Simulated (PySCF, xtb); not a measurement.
Ga(F)(OH)2(SH2) (FGaH₄O₂S), SMILES S.[OH][Ga]([OH])[F] (of its parts, which are bonded in the computed structure), neutral, multiplicity 1. Other conformers were not sampled.

Harmonic wavenumbers (cm⁻¹) from GFN2-xTB (xtb) at its own minimum, in rising order: 41, 93, 121, 153, 157, 180, 201, 251, 306, 430, 447, 470, 518, 559, 642, 649, 1105, 2400, 2405, 3647, 3663.

Problem. What does B3LYP-D3(BJ)/def2-SVP (PySCF 2.14.0) give at its own minimum? (An estimate is asked for; the answer gives what the named calculation found.)

Solution. 74, 94, 135, 153, 177, 180, 209, 226, 273, 413, 448, 634, 701, 721, 818, 839, 1193, 2659, 2680, 3847, 3849. Paired by order, the mean absolute difference is 97 cm⁻¹ and the zero-point energies are 26.4 and 29.1 kcal/mol.
